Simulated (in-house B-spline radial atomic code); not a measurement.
Orbital energies and mean radii along the 66-electron series, configuration [Kr] 4d10 4f14 5s2 5p4. The effective charge is n√(-2ε), a non-relativistic measure. Computed with a B-spline radial code for spherical atoms: non-relativistic Hartree-Fock, average of the configuration, point nuclei.

This level leaves out relativity, spin-orbit splitting included, which matters for heavy ions.

| ion | Z | energy of 5s (Eh) | mean radius of 5s (bohr) | energy of 4f (Eh) | mean radius of 4f (bohr) | energy of 4s (Eh) | mean radius of 4s (bohr) | effective charge of 5s |
| --- | --- | --- | --- | --- | --- | --- | --- | --- |
| Rn20+ | 86 | -21.097 | 0.79396 | -26.167 | 0.38894 | -49.972 | 0.39615 | 32.478 |
| Fr21+ | 87 | ? | ? | ? | ? | ? | ? | ? |
| Ra22+ | 88 | ? | ? | ? | ? | ? | ? | ? |
| Ac23+ | 89 | -25.628 | 0.7423 | -32.618 | 0.36248 | -58.033 | 0.37787 | 35.796 |
| Th24+ | 90 | -27.221 | 0.72665 | -34.9 | 0.35453 | -60.852 | 0.37212 | 36.893 |
| Pa25+ | 91 | -28.857 | 0.71171 | -37.248 | 0.34696 | -63.738 | 0.36654 | 37.985 |

Fill in the row of Fr21+.

energy of 5s (Eh): -22.565; mean radius of 5s (bohr): 0.77589; energy of 4f (Eh): -28.251; mean radius of 4f (bohr): 0.37964; energy of 4s (Eh): -52.592; mean radius of 4s (bohr): 0.38987; effective charge of 5s: 33.59.

Fill in the row of Ra22+.

energy of 5s (Eh): -24.075; mean radius of 5s (bohr): 0.75869; energy of 4f (Eh): -30.401; mean radius of 4f (bohr): 0.37084; energy of 4s (Eh): -55.279; mean radius of 4s (bohr): 0.38378; effective charge of 5s: 34.695.

How does the screening of 5s change?

Z less the effective charge goes from 53.52 at Z = 86 to 53.02 at Z = 91.

Cost: 6 timed runs behind this took 0.07 to 0.13 s of wall time each (median 0.09 s), on one thread (processor not recorded).
